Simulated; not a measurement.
C6H6F6O3 (`CC(O)C(=O)OC(C(F)(F)F)C(F)(F)F`) at its PBE0-D4/def2-TZVP geometry, where that method's forces vanish. Total charge 0; spin multiplicity 1.

```xyz
21

C    -0.3358   -2.6598   -0.4060
C    -0.2401   -1.6017   -1.4954
O     0.4830   -2.0749   -2.5931
C     0.4043   -0.3423   -0.9742
O     1.4276    0.1165   -1.3953
O    -0.3142    0.2078    0.0293
C     0.2027    1.3759    0.6147
C     0.5559    1.0567    2.0682
F     1.4486    0.0651    2.0849
F     1.0983    2.1133    2.6664
F    -0.4990    0.6675    2.7759
C    -0.8310    2.4873    0.4300
F    -1.0423    2.6648   -0.8750
F    -0.3870    3.6336    0.9382
F    -1.9969    2.1991    0.9974
H    -0.9633   -2.3220    0.4195
H    -0.7716   -3.5614   -0.8367
H     0.6581   -2.9057   -0.0271
H    -1.2553   -1.3225   -1.8127
H     1.2372   -1.4845   -2.7191
H     1.1209    1.6872    0.1101
```

**Question.** What forces (eV/Å) does ωB97M-V/def2-TZVPP give on these atoms in the Gaussian-basis code of the program? (Estimate.)

**Answer.** The program gave:
```
C1  -0.014 -0.115  0.110
C2  -0.323  0.063  0.063
O3   0.198 -0.022 -0.173
C4   0.059 -0.092 -0.104
O5   0.109  0.068 -0.027
O6  -0.215 -0.073  0.111
C7   0.208  0.193 -0.007
C8  -0.076  0.064 -0.218
F9   0.167 -0.196 -0.017
F10  0.098  0.209  0.106
F11 -0.216 -0.070  0.118
C12  0.151 -0.175  0.050
F13 -0.032  0.018 -0.250
F14  0.094  0.213  0.106
F15 -0.213 -0.073  0.118
H16  0.044 -0.020 -0.056
H17  0.036  0.069  0.034
H18 -0.055  0.023 -0.027
H19  0.097 -0.017  0.026
H20 -0.039 -0.064 -0.027
H21 -0.078 -0.002  0.063
```

Wall times of runs on this molecule (21 atoms): B97M-V/def2-TZVPP single point, 3 s; PBE0-D4/def2-TZVPP single point, 3.4 s; wB97M-V/def2-TZVPP single point, 5.5 s; PBE0-D4/def2-TZVP relaxation, 23 s. They ran on one NVIDIA H100 GPU, with 11 threads (processor not recorded). The program was a development build.
